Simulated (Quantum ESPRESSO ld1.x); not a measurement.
The numbers below are computed, except where a source is named.
Fm LXXXV, configuration [Ne] 3s2 3p4. Code: ld1.x of Quantum ESPRESSO 7.5. Model: Dirac Kohn-Sham, PBEsol, spin-unpolarised, spherical densities, point nucleus; open shells are shared between the two j in proportion to 2j + 1.

Normalised radial functions P(r) = r R(r) (large component), r in bohr:

```
   r/bohr * 2p1/2, o 3d3/2, + 4s1/2 (the largest magnitude, 4.57, reaches the edge; | marks zero, & curves that meet)
0.0005019                             o*+
0.0006329                             o*+
0.0007982                             o *+
 0.001007                             o *+
 0.001259                             o *+
 0.001588                             o  *+
 0.002003                             o  *+
 0.002526                             o   &
 0.003185                             o    &
 0.004017                             o    +*
 0.005066                             o    +  *
 0.006338                             o   +     *
 0.007993                             o  +        *
  0.01008                             |o+            *
  0.01271                             +o                *
  0.01603                           + | o                   *
  0.02022                         +   | o                      *
   0.0255                       +     |   o                      *
   0.0319                      +      |     o                    *
  0.04023                        +    |        o               *
  0.05073                           + |           o        *
  0.06398                             |   +          o*
  0.08069                             |        +*       o
   0.1018                             |    *   +        o
   0.1283                             | * +           o
   0.1605                        +    |*         o
   0.2025                +            *     o
   0.2553               +             *  o
    0.322                    +        *o
   0.4061                         +   &
   0.5121                            +&
   0.6459                             &
```

2p1/2: eigenvalue -34615 eV, 0 radial nodes, <r> = 0.0391 bohr, 90 % of the charge inside 0.0670 bohr. 3d3/2 (empty): eigenvalue -11796.7 eV, 0 radial nodes, <r> = 0.110 bohr, 90 % of the charge inside 0.169 bohr. 4s1/2 (empty): eigenvalue -7403.2 eV, 3 radial nodes at r = 0.0131, 0.0547, 0.141 bohr, <r> = 0.231 bohr, 90 % of the charge inside 0.328 bohr.

The calculation behind this took 0.59 s (wall time) on one thread (processor not recorded).
